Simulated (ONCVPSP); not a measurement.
## zinc (Zn): ONCV pseudisation with revPBE, scalar-relativistic reference atom.

```json
{
  "Element": "zinc",
  "Generator": "ONCVPSP 4.0.1",
  "Type": "optimised norm-conserving Vanderbilt (ONCV)",
  "Functional": "revPBE",
  "Relativity": "scalar-relativistic",
  "Frozen core": "[Ar]",
  "Valence charge": "12",
  "Reference configuration": "3d9 (charge +3)",
  "Partial waves": "s scattering state at 0.07 Ha: rc 0.90 bohr, ncon 5, nbas 9, qcut 6 1/bohr, 2 projectors, debl 2.4 Ha; p scattering state at 0.13 Ha: rc 0.95 bohr, ncon 5, nbas 8, qcut 7.3 1/bohr, 3 projectors, debl 0.6 Ha; 3d: rc 0.90 bohr, ncon 3, nbas 7, qcut 14 1/bohr, 1 projector",
  "Local potential": "polynomial inside 0.55 bohr (lpopt 5, dvloc0 3 Ha)",
  "Core correction": "none"
}
```

All-electron outer shells of the reference configuration (revPBE, scalar-relativistic, ld1.x):

| shell | level (eV) | outermost node (bohr) | outermost maximum (bohr) |
| --- | --- | --- | --- |
| 3d | -50.60 | – | 0.56 |

**Question.** Does the generator finish with these settings?

**Answer.** No. ONCVPSP 4.0.1 stopped with "ERROR pspot: first pseudo wave function has node, program will stop": the optimised pseudo-wave of the first projector has a node, so the radial equation cannot be inverted for a potential. It happened in the s channel.

Cost: the ONCVPSP run behind this lasted 0.79 s of wall time on one thread (processor not recorded).
